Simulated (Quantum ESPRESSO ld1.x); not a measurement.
The neptunium ion Np3+, 90 electrons, occupied as [Rn] 5f4. Method: Dirac Kohn-Sham, revPBE, spin-unpolarised, spherical densities, point nucleus; open shells are shared between the two j in proportion to 2j + 1; computed with ld1.x of Quantum ESPRESSO 7.5.

Radial electron density D(r) = 4 pi r^2 rho(r):

```
   r/bohr * D(r) (the largest magnitude, 179, reaches the edge; | marks zero)
0.0006232 |   *
0.0008379 |     *
 0.001127 |        *
 0.001515 |            *
 0.002036 |                 *
 0.002716 |                       *
 0.003652 |                              *
 0.004909 |                                     *
 0.006601 |                                          *
 0.008874 |                                            *
  0.01184 |                                         *
  0.01591 |                                      *
  0.02139 |                                       *
  0.02876 |                                               *
  0.03867 |                                                      *
  0.05158 |                                                   *
  0.06935 |                                            *
  0.09324 |                                                *
   0.1254 |                                                    *
   0.1672 |                                      *
   0.2248 |                                 *
   0.3022 |                                      *
   0.4063 |                       *
   0.5463 |             *
   0.7286 |          *
   0.9796 |      *
    1.317 |   *
    1.771 | *
    2.381 |*
    3.175 *
    4.269 *
     5.74 *
```

D(r) has 4 maxima, at r = 0.00859, 0.0416, 0.116, 0.286 bohr, and minima at 0.0178, 0.0728, 0.206 bohr, inside which lie 2.08, 10.84, 30.25 electrons.

Timing: the run behind this took 1.7 s on one thread (processor not recorded).
